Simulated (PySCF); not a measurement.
Input for PySCF:
```python
from pyscf import gto, scf, dft

mol = gto.M(
    atom='''
C     2.403836    0.231286    0.021046
C     0.999326    0.786555    0.140023
O     0.051534   -0.169319   -0.172741
C    -1.177722   -0.200417    0.457964
C    -2.267205   -0.680199   -0.479034
H     2.574431   -0.499996    0.813284
H     2.548016   -0.286616   -0.926420
H     3.133160    1.031043    0.104024
H     0.801190    1.271361    1.109695
H     0.914073    1.595010   -0.619730
H    -1.417374    0.753168    0.955759
H    -1.109386   -0.953290    1.274422
H    -3.185534   -0.858962    0.071535
H    -1.975305   -1.595082   -0.993315
H    -2.444946    0.074564   -1.247316
''',
    basis='sto-3g',
    charge=1,
    spin=1,
    verbose=4,
)

mf = dft.UKS(mol)
mf.xc = 'tpss'
mf.kernel()
```

What <S^2> does PySCF with TPSS/STO-3G give?

0.752

Give the Mulliken (on the basis functions themselves) charges in atom order at the level TPSS/STO-3G.

C1 -0.21, C2 -0.02, O3 0.04, C4 -0.02, C5 -0.21, H6 0.12, H7 0.12, H8 0.14, H9 0.15, H10 0.18, H11 0.15, H12 0.18, H13 0.14, H14 0.12, H15 0.12

What is the computed nuclear repulsion energy (TPSS/STO-3G)?

190.4706 Eh

What is the computed HOMO energy (TPSS/STO-3G)?

-12.79 eV

Predict the number of basis functions from TPSS/STO-3G.

35

These values belong to the state on which the SCF converged, which isn't shown to be the lowest.
